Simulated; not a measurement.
Values are calculated unless marked as measured or tabulated.
Species: the uranium ion U4+. Configuration: [Rn] 5f2. Level of theory: scalar-relativistic Kohn-Sham, RPBE, spin-polarised, spherical densities, finite nucleus; open shells are filled with parallel spins first (spin-orbit coupling, left out, can overturn this in heavy ions); Fermi nuclear charge, rms radius 5.8571 fm (a radial shooting solver on a logarithmic mesh with Libxc functionals).

Radial electron density D(r) = 4 pi r^2 rho(r):

r (bohr),D(r) (e/bohr),spin D(r)
0.001127,25.70,-0.0000185
0.001311,31.13,-0.0000223
0.001515,37.12,-0.0000264
0.001749,43.99,-0.0000310
0.00202,51.78,-0.0000361
0.002352,60.97,-0.0000419
0.002716,70.50,-0.0000478
0.003137,80.66,-0.0000539
0.003651,91.75,-0.0000603
0.004217,102.2,-0.0000660
0.00487,112.0,-0.0000713
0.005624,120.7,-0.0000761
0.006548,127.7,-0.0000808
0.007562,131.7,-0.0000860
0.008733,132.9,-0.0000936
0.01009,131.1,-0.000107
0.01174,126.8,-0.000131
0.01356,121.7,-0.000172
0.01566,117.7,-0.000237
0.01809,116.9,-0.000337
0.02105,121.8,-0.000489
0.02432,132.6,-0.000687
0.02808,148.1,-0.000944
0.03269,165.5,-0.00128
0.03776,177.5,-0.00165
0.0436,180.6,-0.00201
0.05036,173.3,-0.00213
0.05862,158.4,-0.00138
0.0677,145.9,0.00155
0.07819,143.5,0.00922
0.0903,153.3,0.0257
0.1051,168.6,0.0586
0.1214,173.7,0.110
0.1402,160.7,0.182
0.1632,133.1,0.273
0.1885,110.9,0.356
0.2177,106.6,0.408
0.2514,117.1,0.401
0.2927,125.2,0.312
0.338,115.0,0.172
0.3904,89.48,0.0376
0.4508,62.78,-0.00729
0.5249,46.00,0.127
0.6061,40.59,0.454
0.7,37.67,0.914
0.8085,31.99,1.38
0.9412,23.81,1.70
1.087,17.23,1.78
1.255,13.14,1.62
1.461,10.42,1.27
1.688,7.982,0.884
1.949,5.335,0.533
2.251,2.953,0.275
2.621,1.257,0.114
3.026,0.4476,0.0425
3.495,0.1240,0.0138
4.036,0.02528,0.00363
4.699,0.003274,0.000662
5.427,0.0003258,0.0000954

D(r) has 4 maxima, at r = 0.00859, 0.0422, 0.119, 0.293 bohr, and minima at 0.0172, 0.0745, 0.209 bohr, inside which lie 1.83, 10.81, 30.14 electrons.

The run behind this took 0.42 s of wall time on one thread (processor not recorded).
